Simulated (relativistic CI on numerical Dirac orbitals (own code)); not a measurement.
**Line list: Electric-dipole lines, Db97+**

Method of calculation: Dirac-Coulomb-Breit CI, separate exchange-only KLI orbitals for each configuration, a model potential for QED, unscaled Slater integrals (own radial code, finite nucleus).

Configuration list (outside the closed core 1s2): 2s²2p⁴, 2s2p⁵, 2p⁶, 2s²2p³3s, 2s²2p³3p, 2s²2p³3d, 2p⁵3s, 2p⁵3p, 2s2p⁴3s, 2p⁵3d, 2s2p⁴3p, 2s²2p³4s, 2s2p⁴3d, 2s²2p³4p, 2s²2p³4d, 2s²2p³4f, 2s²2p²3s², 2s²2p²3s3p, 2s²2p³5s, 2s²2p²3s3d, 2s²2p³5p, 2s²2p²3p², 2s²2p³5d, 2s²2p³5f, 2s²2p³5g, 2s²2p²3p3d, 2s2p³3s², 2s²2p²3d², 2s2p⁴4s, 2s2p⁴4p, 2s2p⁴4d, 2s2p³3s3p, 2s2p⁴4f, 2s2p³3s3d, 2s2p³3p², 2s2p³3p3d. Levels of other configurations are missing.

```csv
λ vac (nm),Lower,Upper,A (s⁻¹),E lower (10³ cm⁻¹),E upper (10³ cm⁻¹)
0.04532,2s²2p⁴ ³P2 [1],2s²2p³3d ³D°2 [91],8.47e+15,0,220632
0.04533,2s²2p⁴ ³P2 [1],2s²2p³3d ³F°3 [90],7.99e+15,0,220580
0.06162,2s²2p⁴ ¹D2 [4],2s²2p³3d ³F°3 [110],4.07e+15,62861,225135
0.06168,2s2p⁵ ³P°2 [5],2s2p⁴3d ³D3 [135],5.04e+15,68561,230688
0.06182,2s²2p⁴ ¹D2 [4],2s²2p³3d ¹D°2 [108],7.79e+15,62861,224620
0.06182,2s²2p⁴ ³P1 [3],2s²2p³3d ³D°2 [105],6.76e+15,62757,224505
0.06183,2s²2p⁴ ¹D2 [4],2s²2p³3d ¹F°3 [107],7.80e+15,62861,224601
0.06190,2s²2p⁴ ³P2 [1],2s²2p³3d ³D°3 [25],9.97e+15,0,161558
0.06196,2s²2p⁴ ³P2 [1],2s²2p³3d ³D°2 [24],4.42e+15,0,161391
0.06201,2s2p⁵ ¹P°1 [6],2s2p⁴3d ¹D2 [138],9.69e+15,69746,231018
0.06209,2s2p⁵ ³P°2 [5],2s2p⁴3d ³P2 [132],8.05e+15,68561,229615
0.06215,2s2p⁵ ³P°2 [5],2s2p⁴3d ³D3 [130],5.88e+15,68561,229463
0.17805,2s²2p³3d ³D°2 [19],2s²2p³4f ³F3 [67],1.02e+15,157481,213644
0.17822,2s²2p³3d ³F°3 [20],2s²2p³4f ³G4 [68],1.26e+15,157560,213670
0.18810,2s²2p³3d ³F°4 [23],2s²2p³4f ³G5 [72],1.28e+15,161237,214400
0.18864,2s²2p³3d ³D°2 [24],2s²2p³4f ³F3 [73],1.03e+15,161391,214402
0.18928,2s²2p³3d ³D°3 [25],2s²2p³4f ³F4 [71],1.13e+15,161558,214391
0.40704,2s²2p³4f ³G4 [68],2s²2p³5g ³H°5 [163],3.88e+14,213670,238237
0.41559,2s²2p³4f ³F4 [71],2s²2p³5g ³G°5 [167],3.66e+14,214391,238453
0.41565,2s²2p³4f ³G5 [72],2s²2p³5g ³H°6 [169],3.92e+14,214400,238459
```

Terms are leading LS components. Brackets give the number of a level in order of energy, since labels repeat. The list gives strong lines, with weight on those to low levels, without lines whose two gauges differ by over a factor of 2.5, among the lowest 291 of 1883 levels, so that lines to higher ones, which can be the strongest, are missing. Levels whose partners in the same complex of configurations lie outside the list can be far off, and so can their lines. Rates are taken at the computed energies, electric ones in the length gauge.

At this charge energies of transitions that change n are usually good to better than 1 %, and those within a shell (Δn = 0) to a few per cent.

LS names give the leading component of a level, which can be under half, so a name can repeat, a term be missing and a line seem to break the LS rules.

Time and hardware: the calculation behind this took 4.9 s on one thread (processor not recorded).
